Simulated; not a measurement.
Species: Be3+. Configuration: 1s0.75 2s0.25 (fractional occupations, a model configuration). All-electron calculation, Dirac Kohn-Sham, LDA (Slater exchange, Perdew-Wang correlation), spin-unpolarised, spherical densities, finite nucleus; Fermi nuclear charge, rms radius 2.519 fm. Program: a radial shooting solver on a logarithmic mesh with Libxc functionals.

Normalised radial functions P(r) = r R(r) (large component), r in bohr:

r         1s1/2
0.01679  0.2491
0.02239  0.3248
0.02986  0.4204
0.04015  0.5423
0.05355  0.6854
0.07142  0.8510
0.09526  1.0316
0.1271   1.2114
0.1695   1.3639
0.226    1.4519
0.3039   1.4325
0.4053   1.2788
0.5406   1.0007
0.721    0.6578
0.9616   0.3437
1.283    0.1328
1.711    0.0343
2.3      0.0049
3.068    0.0003
4.091    0.0000
5.457    0.0000

1s1/2: eigenvalue -192.19 eV, 0 radial nodes, <r> = 0.381 bohr, 90 % of the charge inside 0.678 bohr.

Timing: the calculation behind this took 0.03 s of wall time on one thread (processor not recorded).
